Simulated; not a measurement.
`C[SiH]([AlH2])[SiH3]` + silanol → `[AlH2][SiH]([SiH3])O[SiH3]` + CH₄ at 600 K and 1 bar (ligand exchange at the Si–C bond).

Program: an electronic-structure code. Geometries: PBE0-D4/def2-TZVP. ΔE: electronic, gas phase. CBS: MP2 limit from def2 TZ/QZ plus the TZ coupled-cluster correction, frozen cores. This one scheme is used for every species. One conformer a species, not always the lowest.

| species | CCSD(T)/CBS energy (Eh) | H − E (kJ/mol) | S (J/(mol·K)) |
| --- | --- | --- | --- |
| `C[SiH]([AlH2])[SiH3]` | -863.62045 | 300.1 | 518.5 |
| `O[SiH3]` | -366.69042 | 135.7 | 307.9 |
| `[AlH2][SiH]([SiH3])O[SiH3]` | -1189.88644 | 295.8 | 599.5 |
| CH₄ | -40.46206 | 140.4 | 215.7 |

H − E and S are ideal-gas, rigid-rotor, harmonic terms from PBE0-D4/def2-TZVP, for one conformer and one mirror image of each species. 1 Eh = 2625.50 kJ/mol, R = 8.31446 J/(mol·K).

Question: By hand: ΔE, ΔH, ΔS and ΔG.

Answer: ΔE = (-1189.88644) + (-40.46206) − (-863.62045) − (-366.69042) = -0.03763 Eh = -98.8 kJ/mol. Δ(H − E) = 295.8 + 140.4 − 300.1 − 135.7 = 0.4, so ΔH = -98.4 kJ/mol. ΔS = 599.5 + 215.7 − 518.5 − 307.9 = -11.2 J/(mol·K). ΔG = -98.4 − 600 × (-11.2)/1000 = -91.7 kJ/mol.

Question: By hand: the equilibrium constant, and the temperature at which ΔG would vanish if ΔH and ΔS stayed fixed.

Answer: log₁₀ K = −ΔG/(RT ln 10) = 8.0. ΔG = 0 at ΔH/ΔS = 8786 K, far beyond where these terms or the molecules hold.

The number of gas molecules stays the same, so ΔS is small and ΔH decides. A doubt of 5 kJ/mol in ΔE shifts log₁₀ K by 0.4 here. Other conformers and mirror images would add mixing entropy, several J/(mol·K) or more a flexible species. Modes under 60 cm⁻¹, often nearly free rotors, make the harmonic entropy too high. These are equilibria of isolated gas molecules and say nothing of rates. Largest T1 diagnostic: 0.013 (customary marks: 0.02 for closed shells, 0.045 for open ones).

Wall times of runs on species here (5 to 14 atoms): PBE0-D4/def2-TZVP relaxation (4 runs), 0.85 to 37 s each; PBE0-D4/def2-TZVP vibrational analysis (4 runs), 1.7 s to 3 min each. They ran on 2 to 4 threads of Arm Neoverse V1 or Intel Xeon 6975P-C (where recorded). Some hosts were shared, so the times are rough. The program was a development build.
